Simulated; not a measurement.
Problem. Coherent X-ray form factor from a spherical all-electron density. Method: Dirac Kohn-Sham, PBEsol, spin-unpolarised, spherical densities, point nucleus; computed with a radial shooting solver on a logarithmic mesh with Libxc functionals.

sin(theta)/lambda (1/angstrom)  f0 (electrons)
0.05                                    74.866
0.1                                     74.467
0.15                                    73.810
0.2                                     72.910
0.25                                    71.782
0.3                                     70.449
0.4                                     67.267
0.5                                     63.579
0.6                                     59.611
0.8                                     51.618
1                                       44.451
1.25                                    37.263
1.5                                     31.795
2                                       23.898

The species is in the configuration that NIST lists as its ground one. Which atom or ion scatters so?

Solution. The darmstadtium ion Ds35+, [Xe] 4f14 5d7. Extrapolating in s^2 from the first two rows gives f0(0) = 75.0, near the electron count 75; among species with that count, the fall with angle is slower the higher Z, and the table is that of Z = 110; from so few rows the species is fixed only to a neighbour or two.

The calculation behind this took 0.17 s of wall time on one thread (processor not recorded).
